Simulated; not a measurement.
Values are calculated unless marked as measured or tabulated.
Isoelectronic series with 19 electrons, all held in the configuration [Ar] 4s1, which need not be the ground one along the series. Code: a radial shooting solver on a logarithmic mesh with Libxc functionals. Model: scalar-relativistic Kohn-Sham, r2SCAN, spin-polarised, spherical densities, finite nucleus; open shells are filled with parallel spins first (spin-orbit coupling, left out, can overturn this in heavy ions); meta-GGA in the generalised Kohn-Sham scheme; Fermi nuclear charge, rms radius of each element as measured or else 0.836 A^(1/3) + 0.57 fm. Total energies (hartree) and orbital eigenvalues (eV):

| ion | E (hartree) | 4s up | 3p down | 3p up |
|---|---|---|---|---|
| K | -602.27879 | -2.5947 | -19.3931 | -19.4438 |
| Co8+ | -1369.69314 | -113.8124 | -243.8364 | -244.2882 |
| Br16+ | -2468.53856 | -341.8264 | -670.6927 | -671.4915 |
| Tc24+ | -3909.00540 | -685.1118 | -1297.831 | -1298.973 |
| Sb32+ | -5705.56178 | -1146.953 | -2128.458 | -2129.950 |
| Pr40+ | -7877.3980 | -1732.583 | -3167.531 | -3169.387 |
| Ho48+ | -10449.4832 | -2449.211 | -4421.435 | -4423.672 |
| Re56+ | -13454.4437 | -3306.515 | -5897.973 | -5900.612 |
| Bi64+ | -16935.0525 | -4317.437 | -7606.458 | -7609.526 |
| Pa72+ | -20948.3405 | -5499.481 | -9557.855 | -9561.386 |
| Es80+ | -25572.5400 | -6876.858 | -11764.95 | -11769.00 |
| Bh88+ | -30918.0140 | -8483.880 | -14242.59 | -14247.23 |
| Mc96+ | -37144.7601 | -10370.18 | -17007.90 | -17013.31 |

Timing: 13 timed runs behind this needed 0.13 to 0.26 s of wall time each (median 0.16 s), on one thread (processor not recorded).
